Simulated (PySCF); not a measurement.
Isomers of CH8Si3. Isolated molecules, 0 K electronic values unless said otherwise. One relaxed conformer stands for each flexible species; it need not be the lowest. Strings in code marks are SMILES.

The four lowest singlet excitations (Tamm–Dancoff). Computed with PBE-D3(BJ)/def2-TZVP // PBE0-D3(BJ)/def2-TZVP run with PySCF. Excitations are Tamm–Dancoff values on a coarser integration grid. The basis has no diffuse functions, so Rydberg states are missing or too high.

```csv
state,energy (eV),wavelength (nm),oscillator strength
S1,4.66,266,0.032
S2,4.81,258,0.214
S3,5.12,242,0.096
S4,5.15,241,0.016
```

Task: Name which member gives these states.
(A) `C=[SiH][SiH2][SiH3]` (C–Si–Si–Si torsion 111°)
(B) `[SiH2]=C[SiH2][SiH3]` (Si–C–Si–Si torsion 0°)
(C) `C1[SiH2][SiH2][SiH2]1`
(D) `C[SiH2][SiH]=[SiH2]` (C–Si–Si–Si torsion 105°)

Result: A, `C=[SiH][SiH2][SiH3]` (C–Si–Si–Si torsion 111°)
